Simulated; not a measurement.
Reactions of C₂H₇ClInNO (`C[N](C)[In]([OH])[Cl]`).

Gas-phase electronic energies from the program, PBE0-D4/def2-TZVP geometries. CCSD(T)/CBS adds triple-zeta CCSD(T) − MP2 to the extrapolated MP2 energy (def2 sets, frozen cores). This one scheme is used for every species, atoms too. No spin–orbit coupling; open shells (•) take unrestricted orbitals. Spin–orbit coupling would lower the free atoms: a little for C, Cl, O; strongly for In. Elements past krypton have def2 core potentials. Bonds to In are less sure, by a few kJ/mol each and by 10 to 20 or more in all where they break to atoms, as the def2 sets lack core-valence functions. One conformer a species, not always the lowest.

Question: Order these by ΔE at CCSD(T)/CBS, lowest first. (An estimate is asked.)
A. `C[N](C)[In]([OH])[Cl]` → 2 C• + Cl• + 7 H• + In• + N• + O•
B. `C[N](C)[In]([OH])[Cl]` + H₂S → `[OH][In]([SH])[Cl]` + dimethylamine
C. `C[N](C)[In]([OH])[Cl]` + HCl → `C[N](C)[In]([Cl])[Cl]` + H₂O
D. `C[N](C)[In]([OH])[Cl]` + silanol → `C[N](C)[In]([OH])[O][SiH3]` + HCl
E. `C[N](C)[In]([OH])[Cl]` + H₂O → `[OH][In]([OH])[Cl]` + dimethylamine
F. `C[N](C)[In]([OH])[Cl]` + H₂S → `C[N](C)[In]([SH])[Cl]` + H₂O
G. `C[N](C)[In]([OH])[Cl]` + silanol → `[OH][In]([Cl])[O][SiH3]` + dimethylamine
H. `C[N](C)[In]([OH])[Cl]` + NH₃ → `C[N](C)[In]([NH2])[Cl]` + H₂O

Answer: C (-89.9 kJ/mol), B (-77.5 kJ/mol), F (-67.8 kJ/mol), G (-25.8 kJ/mol), E (-7.5 kJ/mol), H (+16.5 kJ/mol), D (+71.5 kJ/mol), A (+4547.7 kJ/mol).

Largest T1 diagnostic: 0.016, for `[OH][In]([OH])[Cl]`.

Wall-clock times of runs on species here (2 to 17 atoms): PBE0-D4/def2-TZVP vibrational analysis (8 runs), 0.8 s to 4.5 min each on 2 to 4 threads, plus one NVIDIA H100 GPU for one of the runs; PBE0-D4/def2-TZVP relaxation (14 runs), 0.6 s to 3.7 min each on 2 to 4 threads, plus one NVIDIA H100 GPU for 5 of the runs. They ran on AMD EPYC 7R13 or Arm Neoverse N1 (where recorded). Some hosts and some GPUs were shared with other jobs. The program was a development build.
